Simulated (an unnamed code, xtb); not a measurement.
One start, two levels: AlBr3 (intended: SMILES [Br][Al]([Br])[Br]), bond Al1-Br3 stretched by 0.5 A.

```xyz
4

Al     0.1242     0.0196     0.0119
Br     1.4597    -1.5851     0.8356
Br    -2.5746    -0.4237    -0.2215
Br     0.9905     1.9892    -0.6260
```
Charge 0, spin multiplicity 1.

With GFN2-xTB as run in xtb the first stationary point (minimum) lies 21.5 kcal/mol below the start; the intended bonds are there; point group D3h.

What does B3LYP (VWN5)-D3(BJ)/def2-TZVP, restricted in the unnamed code give from the same start?

The same connectivity: the first stationary point (minimum) lies 22.2 kcal/mol below the start; the intended bonds are there; point group D3h.
Bonds (Å): Al1–Br2 2.239, Al1–Br3 2.239, Al1–Br4 2.239; angles (°): Br2–Al1–Br3 120.0, Br2–Al1–Br4 120.0, Br3–Al1–Br4 120.0.  Bonds are judged by distance (1.2 times the sum of covalent radii, 1.32 for bridging hydrogen, 1.5 where pieces are held stiffly; atoms across a flat four-ring of two O, N, S or halogen bridges, and doubly bridged s-block atoms, are not joined).
